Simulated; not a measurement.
Reactions of CH₇BOSSi (`OBCS[SiH3]`).

Program: an electronic-structure code. Geometries: PBE0-D4/def2-TZVP. ΔE: electronic, gas phase. CCSD(T)/CBS adds triple-zeta CCSD(T) − MP2 to the extrapolated MP2 energy (def2 sets, frozen cores). This one scheme is used for every species. Functionals use def2-TZVPP. B3LYP here is the variant with VWN-RPA as its local correlation; programs differ in this. For Ge outer-core shells are correlated without core-valence functions, which leaves a few kJ/mol of doubt a bond. Scalar relativity is left out up to krypton. One conformer a species, not always the lowest.

```tsv
reaction	MP2/CBS(def2) (eV)	PBE0-D4 (eV)	B3LYP-D4 (eV)	B2PLYP (eV)	CCSD(T)/CBS(def2) (eV)
`OBCS[SiH3]` + `OC[NH][GeH3]` → `OBNCO` + `[SiH3]S[CH2][GeH3]`	-1.00	-1.01	-0.99	-0.99	-0.98
`OBCS[SiH3]` + `CC(=N)S` → `CC(=N)SBO` + `CS[SiH3]`	-0.65	-0.66	-0.64	-0.63	-0.62
`OBCS[SiH3]` + H₂O → `OCS[SiH3]` + `BO`	1.06	0.94	0.88	0.90	1.00
`OBCS[SiH3]` + H₂S → `OBS` + `CS[SiH3]`	-0.71	-0.73	-0.70	-0.72	-0.68
`OBCS[SiH3]` + CH₃SH → `CSBO` + `CS[SiH3]`	-0.73	-0.74	-0.71	-0.72	-0.69
`OBCS[SiH3]` + H–F → `OBCF` + `[SiH3]S`	0.71	0.49	0.41	0.41	0.57
`OBCS[SiH3]` + CH₃NH₂ → `CNCS[SiH3]` + `BO`	0.61	0.60	0.55	0.60	0.62
`OBCS[SiH3]` + H₂O → `OBCO` + `[SiH3]S`	0.60	0.44	0.40	0.40	0.50
`OBCS[SiH3]` + `OCO` → `OBOCO` + `CS[SiH3]`	-1.26	-1.24	-1.31	-1.32	-1.26
```

Largest T1 diagnostic: 0.014, for `CC(=N)SBO`.

Wall-clock times of runs on species here (2 to 14 atoms): PBE0-D4/def2-TZVPP single point (22 runs), 0.15 to 4.9 s each; PBE0-D4/def2-TZVP vibrational analysis (16 runs), 0.8 s to 5.4 min each. They ran on 2 to 4 threads of various AMD EPYC, Arm Neoverse and Intel Xeon processors (where recorded). Some hosts were shared, so the times are rough. The program was a development build.
